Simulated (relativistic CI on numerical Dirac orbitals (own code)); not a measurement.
## Line list: Electric-dipole lines, Fr XXIX

Method of calculation: Dirac-Coulomb-Breit CI, separate exchange-only KLI orbitals for each configuration, QED by a radiative potential, unscaled Slater integrals (own radial code, finite nucleus).

Configuration list (outside the closed core [Ar] 3d10): 4s2.4p6.4d10.4f13, 4s2.4p6.4d10.4f12.5s, 4s2.4p6.4d10.4f11.5s2, 4s2.4p6.4d9.4f14, 4s2.4p6.4d10.4f12.5p, 4s2.4p6.4d10.4f11.5s.5p, 4s2.4p6.4d10.4f11.5p2, 4s2.4p6.4d10.4f12.5d, 4s2.4p6.4d10.4f11.5s.5d, 4s2.4p5.4d10.4f14, 4s2.4p6.4d10.4f11.5p.5d, 4s2.4p6.4d9.4f12.5s2, 4s2.4p6.4d9.4f13.5s, 4s2.4p6.4d10.4f12.5f, 4s2.4p6.4d9.4f12.5s.5p, 4s2.4p6.4d10.4f12.6s, 4s2.4p6.4d10.4f11.5d2, 4s2.4p6.4d9.4f13.5p, 4s2.4p6.4d10.4f12.6p, 4s.4p6.4d10.4f14, 4s2.4p6.4d9.4f12.5p2, 4s2.4p6.4d10.4f12.5g, 4s2.4p6.4d8.4f14.5s, 4s2.4p6.4d10.4f12.6d, 4s2.4p6.4d8.4f14.5p, 4s2.4p5.4d10.4f12.5s2, 4s2.4p6.4d8.4f13.5s2, 4s2.4p6.4d9.4f13.5d, 4s2.4p6.4d10.4f12.7s, 4s2.4p6.4d8.4f14.5d, 4s2.4p5.4d10.4f13.5s, 4s2.4p5.4d9.4f14.5s, 4s2.4p6.4d9.4f13.6s. Levels of other configurations are missing.

| λ vac (nm) | Lower | Upper | A (s⁻¹) | E lower (cm⁻¹) | E upper (cm⁻¹) |
| --- | --- | --- | --- | --- | --- |
| 3.7580 | 4s2.4p6.4d10.4f13 2F°_7/2 [1] | 4s2.4p6.4d10.4f12.5d 2G_9/2 [342] | 7.42e+11 | 0 | 2660983 |
| 3.9034 | 4s2.4p6.4d10.4f13 2F°_7/2 [1] | 4s2.4p6.4d9.4f14 2D_5/2 [299] | 2.61e+12 | 0 | 2561874 |
| 8.4940 | 4s2.4p6.4d10.4f12.5p 4I°_11/2 [33] | 4s2.4p6.4d10.4f12.5d 4K_13/2 [306] | 5.12e+11 | 1417429 | 2594736 |
| 8.5053 | 4s2.4p6.4d10.4f12.5p 2I°_13/2 [28] | 4s2.4p6.4d10.4f12.5d 2K_15/2 [283] | 5.20e+11 | 1360136 | 2535870 |
| 8.5475 | 4s2.4p6.4d10.4f12.5p 2K°_13/2 [42] | 4s2.4p6.4d10.4f12.5d 2L_15/2 [340] | 5.18e+11 | 1482773 | 2652711 |
| 10.849 | 4s2.4p6.4d10.4f12.5s 4H_13/2 [3] | 4s2.4p6.4d10.4f12.5p 4H°_13/2 [55] | 1.47e+11 | 874141 | 1795891 |
| 10.891 | 4s2.4p6.4d10.4f12.5s 4F_9/2 [5] | 4s2.4p6.4d10.4f12.5p 2H°_11/2 [58] | 1.29e+11 | 887792 | 1805958 |
| 10.927 | 4s2.4p6.4d10.4f12.5s 2D_5/2 [8] | 4s2.4p6.4d10.4f12.5p 2F°_7/2 [64] | 1.76e+11 | 927821 | 1843025 |
| 10.984 | 4s2.4p6.4d10.4f12.5s 2H_11/2 [4] | 4s2.4p6.4d10.4f12.5p 4H°_13/2 [55] | 8.12e+10 | 885499 | 1795891 |
| 11.022 | 4s2.4p6.4d10.4f12.5s 4F_9/2 [5] | 4s2.4p6.4d10.4f12.5p 2G°_9/2 [54] | 1.18e+11 | 887792 | 1795093 |
| 11.035 | 4s2.4p6.4d10.4f12.5s 2G_7/2 [6] | 4s2.4p6.4d10.4f12.5p 2F°_5/2 [57] | 2.00e+11 | 894792 | 1800975 |
| 11.057 | 4s2.4p6.4d10.4f12.5s 2G_9/2 [12] | 4s2.4p6.4d10.4f12.5p 2I°_11/2 [70] | 1.47e+11 | 953513 | 1857881 |
| 11.115 | 4s2.4p6.4d10.4f12.5s 4H_13/2 [3] | 4s2.4p6.4d10.4f12.5p 4I°_15/2 [51] | 2.20e+11 | 874141 | 1773847 |
| 11.134 | 4s2.4p6.4d10.4f12.5s 4H_11/2 [10] | 4s2.4p6.4d10.4f12.5p 4I°_13/2 [63] | 2.15e+11 | 940063 | 1838184 |
| 11.137 | 4s2.4p6.4d10.4f12.5s 2H_11/2 [4] | 4s2.4p6.4d10.4f12.5p 4G°_11/2 [53] | 9.37e+10 | 885499 | 1783416 |
| 11.144 | 4s2.4p6.4d10.4f12.5s 2H_11/2 [4] | 4s2.4p6.4d10.4f12.5p 2G°_9/2 [52] | 1.88e+11 | 885499 | 1782881 |
| 11.165 | 4s2.4p6.4d10.4f12.5s 4F_9/2 [5] | 4s2.4p6.4d10.4f12.5p 4G°_11/2 [53] | 9.46e+10 | 887792 | 1783416 |
| 11.213 | 4s2.4p6.4d10.4f12.5s 2I_13/2 [18] | 4s2.4p6.4d10.4f12.5p 2K°_15/2 [83] | 2.15e+11 | 1005650 | 1897474 |
| 11.968 | 4s2.4p6.4d10.4f12.5p 4I°_15/2 [51] | 4s2.4p6.4d10.4f12.5d 4K_17/2 [314] | 2.52e+11 | 1773847 | 2609402 |
| 20.910 | 4s2.4p6.4d10.4f12.5s 4H_13/2 [3] | 4s2.4p6.4d10.4f12.5p 4G°_11/2 [27] | 2.39e+10 | 874141 | 1352375 |

Terms are leading LS components. Brackets give the number of a level in order of energy, since labels repeat. The list gives strong lines, with weight on those to low levels, without lines whose two gauges differ by over a factor of 2.5, among the lowest 400 of 9996 levels, so that lines to higher ones, which can be the strongest, are missing. Levels whose partners in the same complex of configurations lie outside the list can be far off, and so can their lines. Rates are taken at the computed energies, electric ones in the length gauge.

At this charge energies of transitions that change n are usually good to better than 1 %, and those within a shell (Δn = 0) to a few per cent.

From the table, what is the radiative lifetime of 4s2.4p6.4d10.4f12.5p 4H°_13/2?

The listed rates from this level add up to about 2.28e+11 s⁻¹, 99 % of its decay; with all channels τ = 4.34e-12 s.

LS names give the leading component of a level, which can be under half, so a name can repeat, a term be missing and a line seem to break the LS rules.

Cost: the calculation behind this took 15 s of wall time on one thread (processor not recorded).
